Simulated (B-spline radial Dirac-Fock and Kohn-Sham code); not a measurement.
**Relativistic shifts of the levels of Bk⁶⁵⁺**

System: berkelium as Bk⁶⁵⁺ in the configuration [Ar] 3d10 4s2 4p2.

Both columns are ΔSCF binding energies of the configuration average from a B-spline atomic structure program: non-relativistic Hartree-Fock with a point nucleus, and Dirac-Fock with a finite nucleus and the Coulomb interaction alone, averaged over the two j levels with weights 2j+1.

```
shell  Hartree-Fock (eV)  Dirac-Fock (eV)  shift (eV)  shift (%)
   1s           116874.8         136659.2   +19784.34     +16.93
   2s            23946.7          29540.5    +5593.83     +23.36
   2p            23323.5          25317.7    +1994.18      +8.55
   3s             8946.7          10507.7    +1560.98     +17.45
   3p             8651.1           9297.3     +646.22      +7.47
   3d             8124.2           8163.0      +38.82      +0.48
   4s             4543.0           5121.9     +578.90     +12.74
   4p             4418.7           4676.6     +257.92      +5.84
```

Relativity binds 1s, 2s, 2p, 3s, 3p, 3d, 4s, 4p more strongly, among those listed most of all 2s in relative terms.

Values without a named source are computed, but for edge energies of neutral atoms, which are taken from tables.
